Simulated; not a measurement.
Problem. Valence configurations of the hassium ion Hs3+ (all share [Rn]). Method: Dirac Kohn-Sham, PBE, spin-unpolarised, spherical densities, finite nucleus; open shells are shared between the two j in proportion to 2j + 1; Fermi nuclear charge, rms radius 5.97 fm (estimated from 0.836 A^(1/3) + 0.57 fm); computed with a radial shooting solver on a logarithmic mesh with Libxc functionals. Order these by energy: 5f14 6d4 7p1; 5f13 6d4 7s1 7p1; 5f14 6d3 7s1 7p1; 5f13 6d5 7s1; 5f14 6d4 7s0.5 7p0.5; 5f13.5 6d4.5 7s1; 5f14 6d2 7s1 7p2; 5f14 6d4 7s1; 5f14 6d3 7s2; 5f14 6d3 7p2.

Solution. From the lowest, in eV above it: 5f14 6d4 7s1 0.000; 5f14 6d3 7s2 0.885; 5f14 6d4 7s0.5 7p0.5 5.431; 5f14 6d4 7p1 10.914; 5f14 6d3 7s1 7p1 12.144; 5f13.5 6d4.5 7s1 20.646; 5f14 6d3 7p2 23.596; 5f14 6d2 7s1 7p2 25.677; 5f13 6d5 7s1 42.479; 5f13 6d4 7s1 7p1 55.849. NIST lists [Rn] 5f14 6d4 7s1 as the ground configuration; this level of theory agrees among the configurations tried. The energies are those of spherical spin-averaged densities, not of single terms.

Time and hardware: 10 timed runs behind this took 0.27 to 0.29 s of wall time each (median 0.29 s), on one thread (processor not recorded).
